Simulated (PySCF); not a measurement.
Calculation: PBE-D3(BJ)/def2-TZVP // PBE0-D3(BJ)/def2-SVP (PySCF). All species are isolated molecules in the gas phase. One relaxed conformer stands for a flexible species; it need not be the lowest. Excitations are Tamm–Dancoff values on a coarser integration grid. The basis has no diffuse functions, so Rydberg states are missing or too high.

Reference species (SMILES): `Bc1cc2ccsc2cc1C#C` (neutral, multiplicity 1).

The T1 excitation (TDA) is 2.58 eV. The S1–T1 gap (TDA) is 0.47 eV.

Changed species: `Bc1cc2cccc(C#C)c2s1`.

### Question
Predict the effect on the T1 excitation (TDA) and S1–T1 gap (TDA).

### Answer
the T1 excitation (TDA) decreases by 0.34 eV, to 2.24 eV; the S1–T1 gap (TDA) goes up by 0.23 eV, to 0.70 eV.
